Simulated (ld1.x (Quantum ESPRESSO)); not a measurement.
**Pseudopotential generation for Pr (Z = 59): TM, PBE, scalar-relativistic.**

praseodymium (Pr), norm-conserving Troullier–Martins (Kleinman–Bylander form), made with ld1.x (Quantum ESPRESSO) 7.5 (PBE, scalar-relativistic). Core [Kr] 4d10, reference 4f2.5 5s2 5p6 5d0.5 6s2 6p0. Waves: 5p (bound): rc 3.00 bohr; 5d (bound): rc 2.30 bohr; 4f (bound): rc 1.50 bohr; 5s (bound): rc 2.30 bohr. Local part: the s channel. Core correction: Bessel-smoothed model core, default radius (core density twice the valence density).

Occupied shells without a wave of their own: 6s. They enter only through the test configuration that unscreens the potential, and ld1.x also counts them in the model core charge.

All-electron outer shells of the reference configuration (PBE, scalar-relativistic, ld1.x):

| shell | level (eV) | outermost node (bohr) | outermost maximum (bohr) |
| --- | --- | --- | --- |
| 4p | -218.34 | 0.32 | 0.60 |
| 4d | -113.47 | 0.30 | 0.64 |
| 5s | -40.54 | 0.74 | 1.35 |
| 5p | -22.69 | 0.79 | 1.53 |
| 6s | -3.64 | 1.80 | 3.75 |
| 4f | -3.54 | – | 0.69 |
| 5d | -2.50 | 0.90 | 2.19 |
| 6p | -1.30 | 2.15 | 4.94 |

Question: Is a potential produced?

Answer: No. ld1.x (Quantum ESPRESSO) 7.5 stopped with "run_pseudo: Errors in PS-KS equation": the pseudo-atom solver did not find the valence states with the expected number of nodes, which is the usual sign of a ghost state. Before that it printed "Warning: n=4, l=3 expected 0 nodes, found 1".

Cost: the calculation behind this lasted 1.3 s of wall time on one thread (processor not recorded).
